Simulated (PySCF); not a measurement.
Frontier levels across methods

Species: C4HBCl2.
Numbering: `[CH:1]#[C:2][C:3]#[C:4][B:5]([Cl:6])[Cl:7]` (hydrogens: H8 on C1)

Cartesian coordinates in Å at the PBE0-D3(BJ)/def2-SVP level; atoms count from 1:
```
atom  x, y, z in Å
C1     2.990   -0.043   -0.163
C2     1.791   -0.027    0.048
C3     0.447   -0.013    0.288
C4    -0.760    0.003    0.505
B5    -2.245    0.026    0.779
Cl6   -3.102    1.548    0.845
Cl7   -3.116   -1.467    1.034
H8     4.048   -0.047   -0.352
```

Basis pcSseg-2 throughout (PySCF), one geometry. Geometry: PBE0-D3(BJ)/def2-SVP; no solvent, vibrations or thermal averaging.

**Question.** How do the orbital energies, the gap and the dipole change with the method?

**Answer.** 
| method | kind | HOMO (eV) | LUMO (eV) | gap (eV) | μ (D) | SCF cycles |
| --- | --- | --- | --- | --- | --- | --- |
| BLYP | GGA | -6.63 | -3.43 | 3.20 | 2.21 | 17 |
| PBE | GGA | -6.83 | -3.63 | 3.20 | 2.23 | 17 |
| OPBE | GGA | -6.83 | -3.57 | 3.26 | 2.25 | 17 |
| KT3 | GGA | -6.83 | -3.58 | 3.26 | 2.29 | 17 |
| LDA | LDA | -7.02 | -3.87 | 3.15 | 2.25 | 16 |
| B3LYP | global hybrid | -7.69 | -3.00 | 4.69 | 2.29 | 15 |
| mPW1PW91 | global hybrid | -7.95 | -2.87 | 5.08 | 2.32 | 14 |
| wB97X-D | range-separated hybrid | -9.67 | -1.16 | 8.51 | 2.30 | 15 |

The HOMO spans 3.04 eV, from BLYP down to wB97X-D, and the gap runs from 3.15 eV (LDA) to 8.51 eV (wB97X-D). Over the methods BLYP (0 %), PBE (0 %), OPBE (0 %), KT3 (0 %), LDA (0 %), B3LYP (20 %), mPW1PW91 (25 %), a straight line through the gap against the share of exact exchange rises by 0.74 eV for each 10 % (correlation coefficient 0.999). The dipole ranges from 2.21 D (BLYP) to 2.32 D (mPW1PW91). This basis has no diffuse functions.

Cost: 8 timed runs behind this (inputs of 8 atoms) took 34 to 52 s of wall time each (median 43 s), on one thread of Arm Neoverse V1. Of these: mPW1PW91/pcSseg-2 NMR shielding, 34 s; LDA/pcSseg-2 NMR shielding, 35 s; BLYP/pcSseg-2 NMR shielding, 42 s; PBE/pcSseg-2 NMR shielding, 43 s; OPBE/pcSseg-2 NMR shielding, 44 s; wB97X-D/pcSseg-2 NMR shielding, 52 s. This isn't a like-for-like benchmark. The hosts were shared with other jobs, which can slow a run.
